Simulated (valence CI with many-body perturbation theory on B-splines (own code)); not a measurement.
Results of a calculation; reference values are marked as such.
**Hyperfine factors and g values of Mt94+**

Level of theory: configuration interaction combined with many-body perturbation theory (CI+MBPT): five valence electrons over a frozen Dirac-Fock core [Ne], a basis of 11 s, 11 p, 10 d, 8 f, 5 g, 2 h functions for each j, with the one-electron correlation potential Σ1 (screened to all orders), the two-electron term Σ2, the three-electron term Σ3, Breit, model QED; selected single and double excitations, second order for the rest, scaled by the run's own slope (own B-spline code, finite nucleus).

The last digits are not significant, and no measured levels were compared; by estimate large intervals hold to a few tenths of a per cent, small ones and those within an open d or f shell to about a per cent. Among the levels kept, up to 3900 cm⁻¹ of a level comes from second order outside the variational space, and about a tenth of that is noise between levels of different J, which matters for small intervals.

A/g_I is the dipole constant over the nuclear g factor μ/I (μ in nuclear magnetons, uniformly magnetised nucleus), B/Q the quadrupole constant per barn. Both hold the static response of the core; the bare values leave it out. Large factors of s and p1/2 electrons are usually good to 5 to 10 %; those of open d and f shells near neutrality can be off by tens of per cent, and small factors of p3/2, d and f electrons come from cancelling terms and can be off by a factor of two or in sign, in half-filled shells by more. B is blank for J = 1/2, where it vanishes, and for nearly pure S terms. Energies count from the lowest level.

Levels are named by their leading jj configuration (3d3/2^4 stands for four electrons in 3d with j = 3/2), which in mixed levels can hold well under half, so a name can repeat and another be missing. Letters in brackets count levels of one name in rising energy.

| Level | E (eV) | g | A/g_I (MHz) | A/g_I bare | B/Q (MHz/b) | B/Q bare |
| --- | --- | --- | --- | --- | --- | --- |
| (3s^2 3p1/2^2 3p3/2) J=3/2 | 0.0 | 1.306 | 843000 | 834000 | 1920000 | 1900000 |
| (3s^2 3p1/2^2 3d3/2) J=3/2 | 381.8 | 0.765 | 456000 | 479000 | 357000 | 364000 |
| (3s^2 3p1/2^2 3d5/2) J=5/2 | 886.0 | 1.172 | 167000 | 176000 | 310000 | 312000 |
| (3s^2 3p1/2 3p3/2^2) J=3/2 | 2531.7 | 1.439 | -3540000 | -3490000 | 49600 | 49100 |
| (3s^2 3p1/2 3p3/2^2) J=5/2 | 2547.6 | 1.165 | 5250000 | 5180000 | -989 | -950 |
| (3s^2 3p1/2 3p3/2^2) J=1/2 | 2574.5 | 0.616 | 2.28e+07 | 2.25e+07 |  |  |
| (3s 3p1/2^2 3p3/2^2) J=5/2 | 2862.5 | 1.408 | 1.09e+07 | 1.07e+07 | 169000 | 167000 |
| (3s^2 3p1/2 3p3/2 3d3/2) J=3/2 [a] | 2893.5 | 1.064 | -5180000 | -5080000 | -308000 | -303000 |
| (3s^2 3p1/2 3p3/2 3d3/2) J=5/2 [a] | 2904.6 | 0.956 | 3930000 | 3890000 | -113000 | -107000 |
| (3s^2 3p1/2 3p3/2 3d3/2) J=1/2 [a] | 2906.9 | 0.983 | 3.39e+07 | 3.34e+07 |  |  |
| (3s^2 3p1/2 3p3/2 3d3/2) J=1/2 [b] | 2915.5 | 1.125 | 1.85e+07 | 1.82e+07 |  |  |
| (3s^2 3p1/2 3p3/2 3d3/2) J=3/2 [b] | 2917.3 | 0.945 | 3300000 | 3270000 | -827000 | -821000 |
| (3s^2 3p1/2 3p3/2 3d3/2) J=7/2 | 2921.9 | 0.981 | 3820000 | 3780000 | 2260000 | 2250000 |
| (3s^2 3p1/2 3p3/2 3d3/2) J=5/2 [b] | 2980.3 | 1.120 | -746000 | -721000 | 2010000 | 2000000 |
| (3s^2 3p1/2 3p3/2 3d3/2) J=1/2 [c] | 3006.3 | 1.665 | 1.80e+07 | 1.77e+07 |  |  |
| (3s^2 3p1/2 3p3/2 3d3/2) J=3/2 [c] | 3014.7 | 1.178 | -3750000 | -3680000 | 89400 | 85500 |
| (3s 3p1/2^2 3p3/2 3d3/2) J=5/2 [a] | 3238.8 | 1.207 | 9050000 | 8910000 | 582000 | 575000 |
| (3s 3p1/2^2 3p3/2 3d3/2) J=3/2 [a] | 3241.2 | 1.172 | 2150000 | 2130000 | 106000 | 99600 |
| (3s 3p1/2^2 3p3/2 3d3/2) J=1/2 [a] | 3247.3 | 2.200 | 2.70e+07 | 2.65e+07 |  |  |
| (3s 3p1/2^2 3p3/2 3d3/2) J=7/2 | 3257.7 | 1.180 | 8290000 | 8170000 | 2250000 | 2230000 |
| (3s 3p1/2^2 3p3/2 3d3/2) J=3/2 [b] | 3281.0 | 1.010 | 5920000 | 5840000 | -901000 | -892000 |
| (3s^2 3p1/2 3d3/2^2) J=5/2 | 3281.8 | 0.787 | 812000 | 827000 | 618000 | 616000 |
| (3s 3p1/2^2 3p3/2 3d3/2) J=1/2 [b] | 3302.4 | 0.531 | 1.13e+07 | 1.11e+07 |  |  |
| (3s 3p1/2^2 3p3/2 3d3/2) J=5/2 [b] | 3328.1 | 0.863 | -611000 | -577000 | 835000 | 834000 |
| (3s^2 3p1/2 3p3/2 3d5/2) J=7/2 [a] | 3386.6 | 1.286 | -2060000 | -2020000 | 2060000 | 2050000 |
| (3s^2 3p1/2 3d3/2^2) J=1/2 | 3393.0 | 0.617 | 2.16e+07 | 2.13e+07 |  |  |
| (3s^2 3p1/2 3d3/2^2) J=3/2 | 3404.3 | 0.804 | -3720000 | -3630000 | -185000 | -182000 |
| (3s^2 3p1/2 3p3/2 3d5/2) J=9/2 | 3404.8 | 1.154 | 2920000 | 2880000 | 2220000 | 2200000 |
| (3s^2 3p1/2 3p3/2 3d5/2) J=3/2 [a] | 3409.7 | 1.296 | -4250000 | -4180000 | -779000 | -771000 |
| (3s^2 3p1/2 3p3/2 3d5/2) J=5/2 [a] | 3415.4 | 1.079 | 4340000 | 4290000 | -1380000 | -1360000 |
| (3s^2 3p1/2 3p3/2 3d5/2) J=5/2 [b] | 3438.8 | 1.282 | -2330000 | -2290000 | -99200 | -96300 |
| (3s^2 3p1/2 3p3/2 3d5/2) J=7/2 [b] | 3446.1 | 1.119 | 3570000 | 3520000 | -208000 | -203000 |
| (3s^2 3p1/2 3p3/2 3d5/2) J=3/2 [b] | 3461.5 | 0.921 | 7320000 | 7230000 | 189000 | 189000 |
| (3s^2 3p1/2 3p3/2 3d5/2) J=1/2 | 3464.7 | 1.213 | -7710000 | -7570000 |  |  |
| (3s 3p1/2^2 3d3/2^2) J=3/2 | 3632.5 | 0.501 | -1.03e+07 | -1.01e+07 | 3330 | 3690 |
| (3s 3p1/2^2 3d3/2^2) J=5/2 | 3650.1 | 1.014 | 1.12e+07 | 1.10e+07 | -625 | -783 |
| (3s 3p1/2^2 3d3/2^2) J=1/2 | 3687.2 | 2.047 | 5.42e+07 | 5.33e+07 |  |  |
| (3s 3p1/2^2 3p3/2 3d5/2) J=9/2 | 3716.3 | 1.305 | 6410000 | 6310000 | 2210000 | 2200000 |
| (3s 3p1/2^2 3p3/2 3d5/2) J=5/2 | 3747.1 | 1.333 | 1.01e+07 | 9980000 | -1080000 | -1070000 |
| (3s 3p1/2^2 3p3/2 3d5/2) J=7/2 [a] | 3758.3 | 1.254 | 4250000 | 4190000 | 842000 | 837000 |

The calculation behind this took 2.1 min of wall time on one thread of Intel Xeon Platinum 8488C (Sapphire Rapids). The host was shared with other jobs.
